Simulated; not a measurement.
Input (CCSD(T)/aug-cc-pV(D+d)Z): A basis named .json is the Basis Set Exchange file of that set.

Input:
```yaml
crystal:
  periodic: [false, false, false]
  atoms:
    - {symbol: S, position_ang: [-0.81280242, -0.12519103, 0.56065771]}
    - {symbol: S, position_ang: [0.89726807, 0.12289137, -0.59284163]}
    - {symbol: H, position_ang: [-1.70325745, -0.52859580, -0.37989177]}
    - {symbol: H, position_ang: [1.63475489, -0.58119172, 0.29133482]}
    - {symbol: H, position_ang: [-1.28294775, 1.14658208, 0.60349966]}
basis:
  gaussian:
    orbitals: aug-cc-pV_D+d_Z.json
magnetization: {spin_polarized: true, initial_magnetization: 1}
correlation: {method: ccsd_t, electrons: outside_noble_gas}
```

End of the output:

```
mean field: 0.27 GiB planned
mean field evaluation 1: about -21678.0683 eV, gradient 1.2e1 eV
mean field evaluation 2: about -21678.0688 eV, gradient 1.2e1 eV
mean field evaluation 4: about -21679.3336 eV, gradient 1.7e0 eV
mean field evaluation 8: about -21679.3918 eV, gradient 2.0e-1 eV
mean field evaluation 16: about -21679.3769 eV, gradient 6.4e-1 eV
mean field evaluation 32: about -21678.0772 eV, gradient 3.2e-2 eV
mean field evaluation 64: about -21677.7645 eV, gradient 2.9e0 eV
mean field -21679.39468396 eV, -796.7030598139 hartree, gradient 8.2e-6 eV, S^2 0.773875; 2 other end points of the search recorded, 0 dependent functions left out
determinant -21679.39468396 eV, -796.7030598139 hartree, with singles and doubles -21688.88513468 eV, -797.0518274450 hartree
determinant -21678.07728707 eV, -796.6546463712 hartree, with singles and doubles -21687.61028902 eV, -797.0049777311 hartree
determinant -21678.03073132 eV, -796.6529354791 hartree, with singles and doubles -21687.45440015 eV, -796.9992489211 hartree
10 core orbitals not correlated
reference -21679.39468396 eV, -796.7030598139 hartree; 8, 7 occupied and 73, 74 virtual orbitals, 876 factors
second order -8.44269750 eV of doubles, -0.00000000 eV of singles
coupled cluster: 0.42 GiB planned
cycle   1  -9.47059960 eV  change   -2.4e-1 eV  update   2.3e-2
cycle   2  -9.48791587 eV  change   -1.7e-2 eV  update   6.3e-3
cycle   3  -9.49056937 eV  change   -2.7e-3 eV  update   4.1e-3
cycle   4  -9.49165985 eV  change   -1.1e-3 eV  update   2.3e-3
cycle   5  -9.49180382 eV  change   -1.4e-4 eV  update   1.3e-3
cycle   6  -9.49193999 eV  change   -1.4e-4 eV  update   6.1e-4
cycle   7  -9.49207491 eV  change   -1.3e-4 eV  update   3.4e-4
cycle   8  -9.49208788 eV  change   -1.3e-5 eV  update   2.0e-4
cycle   9  -9.49206034 eV  change    2.8e-5 eV  update   1.3e-4
cycle  10  -9.49207814 eV  change   -1.8e-5 eV  update   7.6e-5
cycle  11  -9.49208741 eV  change   -9.3e-6 eV  update   4.0e-5
cycle  12  -9.49208944 eV  change   -2.0e-6 eV  update   1.7e-5
perturbative correction -0.34947808 eV, -0.0128430826 hartree
Total energy: -21689.23625148 eV, -797.0647307495 hartree
```
